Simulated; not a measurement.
Consider the ligand exchange at a B–O bond: `CSB(C)O` + NH₃ → `CSB(C)N` + H₂O.

Calculated with an electronic-structure code (gas phase, PBE0-D4/def2-TZVP geometries, no zero-point term in ΔE). CBS: MP2 limit from def2 TZ/QZ plus the TZ coupled-cluster correction, frozen cores. This one scheme is used for every species. DFT in def2-TZVPP. B3LYP here is the variant with VWN-RPA as its local correlation; programs differ in this. One conformer a species, not always the lowest.

Q: Is it downhill or uphill in electronic energy at CCSD(T)/CBS, and by how much? (Best estimate.)

A: the program gave: Uphill: ΔE = +12.8 kJ/mol.

Q: What do these levels give: PBE0-D4, B3LYP-D4, ωB97X-V, ωB97M-V, PBE, PBE0, B3LYP, HF/def2-TZVPP, MP2/def2-TZVPP, MP2/def2-QZVPP, HF/CBS(def2), MP2/CBS(def2)? (Best estimate.)

A: Computed: PBE0-D4 13.3, B3LYP-D4 15.7, ωB97X-V 16.5, ωB97M-V 16.0, PBE 16.9, PBE0 15.0, B3LYP 18.9, HF/def2-TZVPP 21.5, MP2/def2-TZVPP 13.3, MP2/def2-QZVPP 11.4, HF/CBS(def2) 21.1, MP2/CBS(def2) 10.3 kJ/mol.

Largest T1 diagnostic among the species: 0.012.

The D4 term adds −3.2 kJ/mol with B3LYP and −1.8 kJ/mol with PBE0; it sums over pairs of atoms, weighted by their polarisabilities, and B3LYP, whose exchange is more repulsive, gets the larger term. In def2-TZVPP, CCSD(T) changes the Hartree–Fock value by −5.6 kJ/mol (the triples alone add −0.1 kJ/mol) and MP2 changes it by −8.2 kJ/mol.

Wall times of runs on species here (3 to 13 atoms): B97M-V/def2-TZVPP single point (3 runs), 0.55 to 11 s each; CCSD(T)/def2-TZVPP single point (4 runs), 0.3 s to 3.4 min each. They ran on 2 to 4 threads of various AMD EPYC and Arm Neoverse processors (where recorded). Some hosts were shared with other jobs. The program was a development build.
